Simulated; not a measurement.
Values are calculated unless marked as measured or tabulated.
Fm III, 98 electrons, occupied as [Rn] 5f9.5 6d2.5 (fractional occupations, a model configuration).

Level of theory: scalar-relativistic Kohn-Sham, PBEsol, spin-unpolarised, spherical densities, finite nucleus; Fermi nuclear charge, rms radius 5.89 fm (estimated from 0.836 A^(1/3) + 0.57 fm) (a radial shooting solver on a logarithmic mesh with Libxc functionals).

Energy parts (hartree):
| part | energy |
|---|---|
| total | -34683.0336 |
| kinetic | 42370.3655 |
| electron-nucleus | -89171.8087 |
| Hartree | 12659.6211 |
| exchange-correlation | -541.2115 |

Orbitals (lengths in bohr, moments of r in powers of bohr; <r^-3> diverges for s and p1/2; r(90%) holds 90 % of the orbital's charge):
orbital  occ.  eigenvalue (hartree)  <r^-3>   <1/r>       <r^4>  r(90%)
1s          2             -5238.390       -   143.7   1.240e-07  0.0225
2s          2             -1013.154       -   33.93  0.00001625  0.0790
2p          6             -814.8262   68300   26.91  0.00001625  0.0789
3s          2             -263.2463       -   12.40   0.0005714   0.192
3p          6             -209.2226   17120   10.45   0.0007312   0.204
3d         10             -168.1919    1750   9.592   0.0005720   0.193
4s          2             -70.95857       -   5.435     0.01107   0.399
4p          6             -53.36934    4706   4.665     0.01611   0.439
4d         10             -37.74166   445.4   4.208     0.01978   0.464
4f         14             -21.93583   102.8   3.870     0.02006   0.467
5s          2             -17.11602       -   2.520      0.1789   0.797
5p          6             -11.45531    1223   2.142      0.3028   0.911
5d         10              -6.08093   97.96   1.805      0.5716    1.07
6s          2              -3.10828       -   1.090       3.981    1.73
6p          6              -1.73353   201.7  0.8502       10.11    2.19
5f        9.5              -1.15434   12.83   1.288       3.080    1.60
6d        2.5              -0.61500   7.878  0.5433       65.22    3.52

The highest occupied level is 6d at -16.735 eV. The density falls to 0.001 e/bohr^3 at r = 3.99 bohr.

Run on one thread of a shared host, so times are rough (Arm Neoverse N1): 0.24 s of CPU time, 0.24 s wall, 15 iterations on 2299 mesh points.
